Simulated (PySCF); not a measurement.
PySCF was given this input:
```python
from pyscf import gto, scf, mcscf
import numpy

mol = gto.M(
    atom='''
Ge   -1.106318   -0.058909   -0.012907
N     0.672749    0.035822    0.007849
C     1.858375    0.098955    0.021681
O     3.012279    0.160398    0.035143
H    -1.508030   -0.572885    1.329525
H    -1.590751    1.330066   -0.265377
H    -1.456754   -0.999753   -1.117296
''',
    basis='6-31g',
    charge=0,
    spin=0,
    verbose=4,
)

mf = scf.RHF(mol)
mf.kernel()
mc = mcscf.CASSCF(mf, 4, 6)
mc.fix_spin_(ss=0.0)
mc = mc.state_average_([0.5, 0.5])
mc.kernel()
```

Q: What does this run give for the SCF-reference dipole moment, nuclear repulsion energy, SCF-reference Mulliken (on the basis functions themselves) charges in atom order, SCF-reference HOMO-LUMO gap?

A: 
* **SCF-reference dipole moment**: 3.84 D
* **nuclear repulsion energy**: 231.1145 Eh
* **SCF-reference Mulliken (on the basis functions themselves) charges in atom order**: Ge1 1.02, N2 -0.76, C3 0.64, O4 -0.49, H5 -0.14, H6 -0.14, H7 -0.14
* **SCF-reference HOMO-LUMO gap**: 14.46 eV
